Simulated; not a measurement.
The samarium ion Sm3+, configuration [Kr] 4d10 4f5 5s2 5p4 5f2 (not the ground configuration). Calculated with a radial shooting solver on a logarithmic mesh with Libxc functionals: scalar-relativistic Kohn-Sham, LDA (Slater exchange, Perdew-Wang correlation), spin-polarised, spherical densities, finite nucleus; open shells are filled with parallel spins first (spin-orbit coupling, left out, can overturn this in heavy ions); Fermi nuclear charge, rms radius 5.0819 fm.

Radial electron density D(r) = 4 pi r^2 rho(r):

```
   r/bohr * D(r) (the largest magnitude, 105, reaches the edge; | marks zero)
 0.001503 |   *
 0.002037 |     *
 0.002783 |        *
 0.003772 |             *
 0.005112 |                    *
 0.006984 |                            *
 0.009465 |                                   *
  0.01283 |                                         *
  0.01752 |                                          *
  0.02375 |                                       *
  0.03245 |                                     *
  0.04397 |                                           *
   0.0596 |                                                      *
  0.08142 |                                                      *
   0.1103 |                                            *
   0.1495 |                                           *
   0.2043 |                                                 *
   0.2769 |                                 *
   0.3783 |                   *
   0.5127 |                      *
   0.6948 |                  *
   0.9492 |        *
    1.286 |    *
    1.757 | *
    2.382 |*
    3.228 *
     4.41 *
    5.977 *
      8.1 *
    11.07 *
```

D(r) has 4 maxima, at r = 0.0158, 0.0705, 0.196, 0.542 bohr, and minima at 0.0302, 0.129, 0.391 bohr, inside which lie 1.94, 11.18, 29.23 electrons.

The run behind this took 0.22 s of wall time on one thread of Arm Neoverse V2. The host was shared with other jobs.
